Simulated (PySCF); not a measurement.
**Unknowns**

Theoretical values (PySCF): structure optimised with GFN2-xTB, shieldings: GIAO PBE0/pcSseg-1. One averaged value for each set of equivalent atoms, no solvent, relativity neglected, one computed conformer.

Referencing at the same level of theory: ¹H, ¹³C vs TMS. Splittings of carbon signals by F and P are missing where no couplings were computed. Where no couplings were computed, multiplicities follow the n + 1 count of equivalent neighbours, and m marks all less simple cases (inequivalent or close neighbours, rings, F or P nearby). Shifts are as computed. Against solution values, carbons near 30 ppm lie about +3 ppm off and those near 130 ppm about +5 ppm. Of 1211 compounds with measured shifts, 218 miss one by over three times the rms of a fit or turn the order of signals round; such compounds aren't used in these exercises.

**Question.** C₆H₁₂OSi₂. ¹H NMR (300 MHz, computed): δ 6.49 (d, 1H), 5.28 (d, 1H), 5.12 (m, 1H), 5.00 (m, 1H), 3.99 (s, 3H), 1.00 (m, 1H), 0.74 (m, 1H), 0.53 (m, 1H), 0.49 (m, 1H), -0.33 (m, 1H). ¹³C{¹H} NMR (computed): δ 153.0 (CH), 117.7 (CH), 30.5 (C), 16.9 (CH), 8.7 (CH2), 6.0 (CH2). What is it?

**Answer.** `[SiH3][C@]1(C2CC2)C=CO[SiH2]1`. The formula gives 3 degrees of unsaturation (2 rings in the answer). 6 carbon signals for 6 carbons: no two carbons are equivalent. Carbon types of the structure: 1 × C, 3 × CH, 2 × CH2, leaving 5 H on heteroatoms. δC 153.0: alkene carbon bearing oxygen; an sp2 carbon further deshielded by the attached heteroatom. δC 117.7: β carbon of an enol-ether or enamine type C=C. δH 5.28: hydrogen on a β carbon of an enol-ether or enamine type C=C; attached to an sp2 carbon and in the plane of the double bond. δH 1.00, 0.74, 0.53, 0.49, -0.33: hydrogen on a three-membered-ring carbon; cyclopropane-type protons are shielded by the ring.

This is the structure that produced the data.

**Question.** C₆H₁₃PSi. ¹H NMR (300 MHz, computed): δ 4.76 (m, 1H), 2.61 (m, 1H), 1.25 (m, 2H), 1.23 (d, 3H), 1.21 (d, 3H), 0.34 (m, 3H). ¹³C{¹H} NMR (computed): δ 125.4 (C), 87.4 (C), 25.0 (CH3), 25.0 (CH3), 24.6 (CH), -1.0 (CH3). What is it?

**Answer.** SMILES CC(C)C#C[Si@H](C)P. 6 carbon signals for 6 carbons: no two carbons are equivalent. Carbon types of the structure: 2 × C, 1 × CH, 3 × CH3, leaving 3 H on heteroatoms. δC 125.4, 87.4: alkyne carbon. δC 24.6: propargylic sp3 CH; aliphatic region, no heteroatom directly attached. δC -1.0: methyl carbon bonded to Si; an electropositive neighbour leaves it electron-rich and shielded. δH 0.34: hydrogen on a methyl carbon bonded to Si; an electropositive neighbour shields it, as in TMS itself.

This is the structure that produced the data.

**Question.** C₅H₃FN₂O. ¹H NMR (400 MHz, computed): δ 2.55 (s, 3H). ¹³C{¹H} NMR (computed): δ 174.5 (C), 155.8 (C), 114.8 (C), 96.5 (C), 16.6 (CH3). Give a structure.

**Answer.** `InChI=1S/C5H3FN2O/c1-3-8-4(2-7)5(6)9-3/h1H3`. The formula gives 5 degrees of unsaturation (1 ring in the answer). 5 carbon signals for 5 carbons: no two carbons are equivalent. Carbon types of the structure: 4 × C, 1 × CH3, which accounts for all hydrogens. δC 174.5: aromatic carbon bearing fluorine; σ withdrawal by the attached heteroatom moves it downfield of the ring CH carbons. δC 155.8: substituted aromatic carbon next to the ring oxygen. δC 114.8: nitrile carbon; this is the usual window of a C≡N carbon, which has no attached hydrogen. δC 96.5: substituted aromatic carbon next to a ring nitrogen.

The data come from this structure; uniqueness wasn't tested.

Cost: 3 timed runs behind this (PBE0/pcSseg-1 NMR shielding; inputs of 12 to 21 atoms) took 32 s to 2.9 min of wall time each, on one thread of various Arm Neoverse and Intel Xeon processors. The hosts were shared with other jobs.
